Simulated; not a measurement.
Values are calculated unless marked as measured or tabulated.
The mean radii <r> (bohr) of the occupied orbitals of an atom or ion are listed with their occupations. Level of theory: scalar-relativistic Kohn-Sham, SOGGA, spin-unpolarised, spherical densities, finite nucleus; Fermi nuclear charge, rms radius of each element as measured or else 0.836 A^(1/3) + 0.57 fm (a radial shooting solver on a logarithmic mesh with Libxc functionals).

| orbital | occ. | <r> |
|---|---|---|
| 1s | 2 | 0.01051 |
| 2s | 2 | 0.04410 |
| 2p | 6 | 0.04359 |
| 3s | 2 | 0.1147 |
| 3p | 6 | 0.1232 |
| 3d | 10 | 0.1133 |
| 4s | 2 | 0.2450 |
| 4p | 6 | 0.2720 |
| 4d | 10 | 0.2808 |
| 4f | 14 | 0.2679 |
| 5s | 2 | 0.4874 |
| 5p | 6 | 0.5601 |
| 5d | 10 | 0.6369 |
| 6s | 2 | 1.024 |
| 6p | 6 | 1.289 |
| 5f | 14 | 0.8009 |
| 7s | 2 | 2.596 |
| 6d | 5 | 1.953 |

Name the element and its charge.

Answer. Z = 108, hassium, charge +1: Hs+ in [Rn] 5f14 6d5 7s2. The 1s radius gives Z: for a bare nucleus <r> = (2 gamma + 1)/(2Z) with gamma = sqrt(1 - (Z/c)^2), 0.01033 bohr for Z = 108, and screening makes it slightly larger (0.01051 here). The occupations add up to 107, and the charge is Z minus that.

Cost: the run behind this needed 0.26 s of wall time on one thread (processor not recorded).
